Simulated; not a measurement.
The same ligand exchange along the group Mg, Zn, Cd.

Calculated with an electronic-structure code (gas phase, PBE0-D4/def2-TZVP geometries, no zero-point term in ΔE). CCSD(T)/CBS adds triple-zeta CCSD(T) − MP2 to the extrapolated MP2 energy (def2 sets, frozen cores). Functionals use def2-TZVPP. Elements past krypton have def2 core potentials. For Cd, Mg, Te outer-core shells are correlated without core-valence functions, which leaves a few kJ/mol of doubt a bond. Scalar relativity is left out up to krypton. Each species was taken in one conformer, which may not be the lowest.

```json
{"reaction": "`[SiH3][O][Mg][SH]` + H₂Te → `[SiH3][TeH]` + `[OH][Mg][SH]`", "ωB97X-V (kJ/mol)": "63", "revPBE-D4 (kJ/mol)": "48", "CCSD(T)/CBS(def2) (kJ/mol)": "62"}
{"reaction": "`[SiH3][O][Zn][SH]` + H₂Te → `[SiH3][TeH]` + `[OH][Zn][SH]`", "ωB97X-V (kJ/mol)": "52", "revPBE-D4 (kJ/mol)": "30", "CCSD(T)/CBS(def2) (kJ/mol)": "48"}
{"reaction": "`[SiH3][O][Cd][SH]` + H₂Te → `[SiH3][TeH]` + `[OH][Cd][SH]`", "ωB97X-V (kJ/mol)": "53", "revPBE-D4 (kJ/mol)": "31", "CCSD(T)/CBS(def2) (kJ/mol)": "47"}
```

Largest T1 diagnostic: 0.016, for `[OH][Zn][SH]`.

Wall times of runs on species here (3 to 8 atoms): revPBE-D4/def2-TZVPP single point (8 runs), 0.3 to 2.6 s each; PBE0-D4/def2-TZVP vibrational analysis (8 runs), 1.5 s to 2 min each. They ran on 2 to 4 threads of various AMD EPYC, Arm Neoverse and Intel Xeon processors (where recorded). Some hosts were shared with other jobs. The program was a development build.
